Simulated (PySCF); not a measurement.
Structure with atom numbers: `[O:1]=[C:2]([Cl:3])[CH2:4][CH2:5][C:6]([F:7])([F:8])[F:9]`. Hydrogens are named by the atom that carries them.

PySCF calculation with σ from GIAO-PBE0/pcSseg-1 and structure optimised with GFN2-xTB; non-relativistic Hamiltonian, no solvent model, one averaged value for each set of equivalent atoms, one computed conformer.

Shifts are taken against calculated references (same method and geometry level): 13C (σ = 186.93 ppm) and 1H (σ = 31.72 ppm) vs TMS; H2O for 17O (σ = 336.08 ppm); HCl for 35Cl (σ = 949.78 ppm); CFCl3 for 19F (σ = 170.95 ppm).

| atoms | nucleus | count | δ (ppm) |
| --- | --- | --- | --- |
| Cl3 | 35Cl | 1 | ? |
| C2 | 13C | 1 | 183.7 |
| H(C4) | 1H | 2 | 3.08 |
| C6 | 13C | 1 | ? |
| C5 | 13C | 1 | 33.3 |
| O1 | 17O | 1 | 591.1 |
| H(C5) | 1H | 2 | 2.46 |
| F7/F8/F9 | 19F | 3 | ? |
| C4 | 13C | 1 | 42.8 |

**Question.** Estimate the values marked ?.

**Answer.** 
- C6: 135.0 ppm, CF3 carbon; 3 electronegative neighbours deshield it
- Cl3: 476 ppm, chlorine bonded to C
- F7/F8/F9: -84.4 ppm, fluorine of a CF3 group

Carbons that carry Cl, above all several Cl atoms, come out too deshielded, partly because spin–orbit coupling is missing. Shifts are as computed. Against solution values, carbons near 30 ppm lie about +3 ppm off and those near 130 ppm about +5 ppm; carbons on Cl a further +6 ppm. Of 1211 compounds with measured shifts, 218 miss one by over three times the rms of a fit or turn the order of signals round; such compounds aren't used in these exercises. Unscaled 19F shifts against computed CFCl3 carry errors that often reach 10 to 50 ppm. Unscaled 17O shifts of doubly bonded oxygen tend to come out too high, by tens of ppm or more. Experimental scales use liquid or dissolved standards, which lie at an offset from isolated H2O (liquid H2O: subtract about 36 ppm).

The PBE0/pcSseg-1 NMR shielding run behind this (13 atoms in its input) needed 67 s of wall time on one thread (processor not recorded).
